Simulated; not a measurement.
Reaction (cleavage of the Si–Si bond): `F[C@H]1O[Si@H]1[SiH3]` + `OB(O)F` → `OB(F)O[SiH3]` + `FC1O[SiH2]1`

Gas-phase electronic energies from the program, PBE0-D4/def2-TZVP geometries. CCSD(T)/CBS adds triple-zeta CCSD(T) − MP2 to the extrapolated MP2 energy (def2 sets, frozen cores). DFT in def2-TZVPP. B3LYP here is the variant with VWN-RPA as its local correlation; programs differ in this. One conformer a species, not always the lowest.

```
             level  ΔE (eV)
            B2PLYP    -0.90
              PBE0    -0.66
             B3LYP    -0.85
     HF/def2-TZVPP    -1.14
CCSD(T)/def2-TZVPP    -0.85
    MP2/def2-QZVPP    -0.93
     MP2/CBS(def2)    -0.93
    CCSD/CBS(def2)    -0.90
```

Problem. What does CCSD(T)/CBS give? (An estimate is asked.)

Solution. The calculation gave: -0.85 eV. The listed levels differ from it by -0.05, 0.19, 0.00, -0.29, 0.00, -0.08, -0.08, -0.05 eV.

Largest T1 diagnostic among the species: 0.016.

In def2-TZVPP, CCSD(T) changes the Hartree–Fock value by +0.28 eV (the triples alone add +0.04 eV) and MP2 changes it by +0.21 eV. From PBE to PBE0 (25 % exact exchange), in def2-TZVPP and without D4, ΔE moves by −0.09 eV.

CCSD(T)/CBS has its own doubt, a few kJ/mol and more with outer-core shells, so smaller differences from it don't rank the levels.

Wall times of runs on species here (6 to 10 atoms): PBE0-D4/def2-TZVPP single point (4 runs), 1.2 to 6 s each; CCSD(T)/def2-TZVPP single point (4 runs), 15 s to 4.7 min each. They ran on 2 to 4 threads of Arm Neoverse V1 or Arm Neoverse V2 (where recorded). Some hosts were shared, and the program was a development build.
